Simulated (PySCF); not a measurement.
CH$_{3}$Se$_{2}$, charge +1, triplet, at a GFN2-xTB geometry of the parent state (a state made from the parent by changing its charge; the spin is typed, not shown lowest).

Input for PySCF:
```python
from pyscf import gto, scf, dft

mol = gto.M(
    atom='''
C    -2.115472   -0.418797    0.074881
Se   -0.554195    0.772414   -0.092372
Se    1.138492   -0.643262    0.069978
H    -2.072655   -0.923079    1.036731
H    -3.009808    0.192204    0.006492
H    -2.090800   -1.147513   -0.731129
''',
    basis='def2-sv(p)',
    charge=1,
    spin=2,
    verbose=4,
)

mf = dft.UKS(mol)
mf.xc = 'camb3lyp'
mf.kernel()
mf.analyze()
```

Question: What does this run give for the total energy, number of basis functions, <S^2>, nuclear repulsion energy, HOMO energy?

Answer: 
```yaml
total_energy: -4842.2916 Eh
number_of_basis_functions: 84
"<S^2>": 2.006
nuclear_repulsion_energy: 410.2326 Eh
HOMO energy: -14.14 eV
```

These values belong to the state on which the SCF converged, which isn't shown to be the lowest.

Question: Roughly what does it cost on one core?

Answer: about 40 core-seconds (a rough figure).
